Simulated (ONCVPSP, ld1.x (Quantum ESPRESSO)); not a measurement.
Pseudopotentials across the periodic table

Generated with ld1.x 7.5 (TM, RRKJ, ultrasoft, PAW), atompaw 4.2 or ONCVPSP 4.0.1. The cutoff is in Ry: for ld1.x and atompaw files where the sum of valence levels is converged to 10 mRy in a Bessel basis, for ONCV files where the hardest occupied wave has 1 mHa per electron of residual kinetic energy. The error is the largest all-electron minus pseudo excitation energy over each file’s own test configurations (ionisations up to +4, promotions, holes and added fractions of an electron), all of which were solved. The labels leave out finer settings (local radius, basis sizes, second energies), which also bear on the numbers. Spin-polarised tests are not counted. The rows are a selection from randomly drawn settings: files with unsolved tests, undetermined cutoffs or missed reference levels are left out.

A true bound ghost makes a file unfit for plane-wave use even where its test errors are small: the radial tests pick states by their node count and pass the ghost by.

| element | potential | cutoff (Ry) | largest error (meV) | bound ghosts |
| --- | --- | --- | --- | --- |
| Ti | ONCV, PBEsol, scalar-relativistic, rc 1.45/1.40/2.40 (spd), local smoothed, core correction yes, reference 3s2 3p6 3d2 4s2, qcut 6.3/9.8/6.5, projectors 3/2/2 | 39 | -378 | none |
| Cd | ONCV, PW91, scalar-relativistic, rc 1.55/1.55/1.75 (spd), local smoothed, core correction yes, reference 4s2 4p6 4d10 5s1 5p1, qcut 8.9/10/8.1, projectors 2/2/2 | 52 | -4.8 | none |
| Ba | ONCV, PBE, fully relativistic, rc 2.20/2.90/2.95 (spd), local smoothed, core correction yes, reference 5s2 5p6 6s1, qcut 5/5.3/3.4, projectors 2/3/2 | 19 | -4.9 | none |
| Au | TM, PBE, scalar-relativistic, rc 2.10/1.35/2.15 (spd), local s, core correction yes, reference 5p6 5d10 6s1 6p0 | 100 | -459 | none |
| Am | ONCV, PBEsol, scalar-relativistic, rc 2.50/2.95/4.00 (spd), local smoothed, core correction no, reference 6s2 6p6 6d1 7s1.5 7p0.5, qcut 5.7/3.6/3.8, projectors 2/2/2 | 19 | +6.3 | none |
| Lr | ONCV, PBE, scalar-relativistic, rc 2.20/1.95/3.45/1.35 (spdf), local smoothed, core correction yes, reference 5f13 6s2 6p6 6d1 7s2 7p1, qcut 4.1/6.7/5/14.9, projectors 2/2/3/2 | 153 | -116 | s, p, d |

Task: Fill in the row for Pd: ONCV, PBE, scalar-relativistic, rc 1.45/1.25/2.10 (spd), local smoothed, core correction no, reference 4s2 4p6 4d9, qcut 7.7/9.4/7.4, projectors 2/2/2.

Result: cutoff 66 Ry, largest error +291 meV, bound ghosts: none.

Task: Fill in the row for Mn: ONCV, PBEsol, scalar-relativistic, rc 1.15/1.40/1.45 (spd), local smoothed, core correction yes, reference 3s2 3p6 3d5 4s1, qcut 8.4/11.5/12, projectors 2/3/2.

Result: cutoff 101 Ry, largest error +17 meV, bound ghosts: none.

Run times: 8 timed runs behind this needed 2.9 to 7.7 s of wall time each (median 5.1 s), on one thread (processor not recorded).
